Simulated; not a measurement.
Total energies of Au(pzH)F (C₃H₄AuFN₂) from the program at PBE-D4/def2-TZVP, gas phase (1 Eh = 27.2114 eV = 2625.5 kJ/mol). The reference geometry is relaxed at PBE-D4/def2-SVP.

Cartesian coordinates in Å:
```
Au 2.424 -0.499 -0.830
N 0.588 -0.120 -0.125
C 0.133 -0.001 1.139
C -1.251 0.274 1.133
C -1.611 0.314 -0.212
N -0.481 0.074 -0.927
H 0.828 -0.120 1.977
H -1.904 0.423 1.998
H -2.571 0.493 -0.708
H -0.353 0.025 -1.940
F 4.198 -0.864 -1.505
```

```tsv
state	geometry	energy (Eh)
charge 0 singlet	reference	-461.64940
charge 1 doublet	reference	-461.32614
free Au atom (doublet)	–	-135.74600
free N atom (quartet)	–	-54.53214
free C atom (triplet)	–	-37.79597
free H atom (doublet)	–	-0.49962
free F atom (doublet)	–	-99.66912
```

In the def2 sets Au takes a core potential; there is no spin–orbit coupling.

(1) Work out the vertical ionisation energy to the doublet.

(2) What is the binding energy per atom against free atoms?

(1) E(charge 1 doublet) − E(charge 0 singlet) = -461.32614 − (-461.64940) = 0.32326 Eh = 8.80 eV. For comparison, −ε of the highest occupied level is 5.69 eV at this level, 3.11 eV less.

(2) Atoms: 1 × (-135.74600) + 2 × (-54.53214) + 3 × (-37.79597) + 4 × (-0.49962) + 1 × (-99.66912) = -459.86579 Eh. Binding: -459.86579 − (-461.64940) = 1.78361 Eh = 48.53 eV, or 4.41 eV for each of 11 atoms (no zero-point energy, no counterpoise term).

Run times: of two timed runs behind this (PBE-D4/def2-TZVP single point; inputs of 11 atoms), the shorter took 4.6 s of wall time and the longer 10 s, on 4 threads of Intel Xeon at 2.5 GHz. Launch command: `dft run in.yaml --threads 4 --pin off --events-out ev --progress --plain --max-ram 4787MiB`. The hosts were shared with other jobs. The program was a development build.
